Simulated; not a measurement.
Species: the cobalt ion Co3+. Configuration: [Ne] 3s2 3p4 3d6 4s2 (not the ground configuration).

Method: scalar-relativistic Kohn-Sham, BP86, spin-polarised, spherical densities, point nucleus; open shells are filled with parallel spins first; computed with a radial shooting solver on a logarithmic mesh with Libxc functionals.

Energy parts (hartree):
part                       energy
total                 -1386.07280
kinetic                1404.18834
electron-nucleus      -3270.85382
Hartree                 538.62874
exchange-correlation    -58.03606

Orbitals (lengths in bohr, moments of r in powers of bohr; <r^-3> diverges for s and p1/2):
orbital,occ.,eigenvalue (hartree),<r^-3>,<r^4>,<1/r>
1s up,1,-281.6498,-,0.00004633,27.04
1s down,1,-281.6097,-,0.00004631,27.04
2s up,1,-35.43295,-,0.01035,5.815
2s down,1,-35.30541,-,0.01023,5.826
2p up,3,-30.70472,550.5,0.007832,5.709
2p down,3,-30.58607,552.1,0.007727,5.718
3s up,1,-5.99842,-,0.6573,1.893
3s down,1,-5.66367,-,0.6930,1.873
3p up,3,-4.61872,76.41,0.8262,1.769
3p down,1,-4.29363,74.06,0.8974,1.744
3d up,5,-2.40632,8.013,1.512,1.510
3d down,1,-2.10915,7.622,1.937,1.467
4s up,1,-1.42892,-,30.01,0.6674
4s down,1,-1.37579,-,33.72,0.6425
4p up,0,-1.10569,10.13,49.17,0.5875
4p down,0,-1.06774,9.312,55.39,0.5664

The highest occupied level is 4s down at -37.437 eV. Summed over all electrons, <r^2> = 19.19 bohr^2, which gives a Langevin (diamagnetic) susceptibility term of -15.2 x 10^-6 cm^3/mol. The density falls to 0.001 e/bohr^3 at r = 3.46 bohr.

Run on one thread of a shared host, so times are rough (Arm Neoverse V2): 0.15 s of CPU time, 0.15 s wall, 14 iterations on 2501 mesh points.
